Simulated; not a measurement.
Reactions of BrClFH$_{3}$Si$_{2}$ (`F[Si]([SiH3])(Cl)Br`).

Isolated molecules relaxed with PBE0-D4/def2-TZVP; ΔE leaves out vibrations. CBS: MP2 limit from def2 TZ/QZ plus the TZ coupled-cluster correction, frozen cores. This one scheme is used for every species, atoms too. DFT in def2-TZVPP. No spin–orbit coupling; open shells (•) take unrestricted orbitals. Spin–orbit coupling would lower the free atoms: a little for Cl. Elements past krypton have def2 core potentials. For Br, Li, Sn outer-core shells are correlated without core-valence functions, so the limit isn't a true one: a few kJ/mol of doubt a bond, and 10 to 20 or more in all where bonds break to atoms. Scalar relativity is left out up to krypton. One conformer a species, not always the lowest.

```tsv
reaction	r2SCAN-D4 (eV)
`F[Si]([SiH3])(Cl)Br` + `F[Si](F)(S)Cl` → `F[Si](F)([SiH3])Br` + `F[Si](S)(Cl)Cl`	0.04
`F[Si]([SiH3])(Cl)Br` + `NB1C[SiH2]1` → `N[Si](F)([SiH3])Cl` + `BrB1C[SiH2]1`	0.82
`F[Si]([SiH3])(Cl)Br` → Cl• + `F[Si]([SiH3])Br`•	4.73
`F[Si]([SiH3])(Cl)Br` + `Oc1ccccc1` → `O[Si]([SiH3])(Cl)Br` + `Fc1ccccc1`	0.44
`F[Si]([SiH3])(Cl)Br` + `[Li][F]` → `F[Si](F)([SiH3])Cl` + `[Li][Br]`	-1.11
`F[Si]([SiH3])(Cl)Br` + `[F][Sn]([F])([F])[SiH3]` → `F[Si](F)(Cl)Br` + `[F][Sn]([F])([SiH3])[SiH3]`	-1.13
`F[Si]([SiH3])(Cl)Br` + H–F → `F[Si](F)(Cl)Br` + SiH₄	-1.49
`F[Si]([SiH3])(Cl)Br` + H–F → `F[Si](F)([SiH3])Br` + HCl	-0.49
`F[Si]([SiH3])(Cl)Br` + `CC(F)Cl` → `F[Si]([SiH3])(Cl)Cl` + `CC(F)Br`	-0.08
`F[Si]([SiH3])(Cl)Br` + `BN([SiH2]C)C(C)(C)C` → `BN([SiH2][SiH3])C(C)(C)C` + `C[Si](F)(Cl)Br`	-0.12
```

Give the CCSD(T)/CBS values in the same order. (An estimate is asked.)

The calculation gave: 0.04, 0.78, 4.90, 0.45, -1.07, -1.14, -1.45, -0.45, -0.06, -0.11 eV.

Largest T1 diagnostic: 0.015, for `[F][Sn]([F])([F])[SiH3]`.

Wall-clock times of runs on species here (2 to 24 atoms): PBE0-D4/def2-TZVPP single point (26 runs), 0.15 to 13 s each on 2 to 5 threads, plus one NVIDIA H100 GPU for 3 of the runs; PBE0-D4/def2-TZVP vibrational analysis (23 runs), 1.2 s to 4.7 min each on 2 to 4 threads, plus one NVIDIA H100 GPU for one of the runs. They ran on various AMD EPYC, Arm Neoverse and Intel Xeon processors (where recorded). Some hosts and some GPUs were shared with other jobs. The program was a development build.
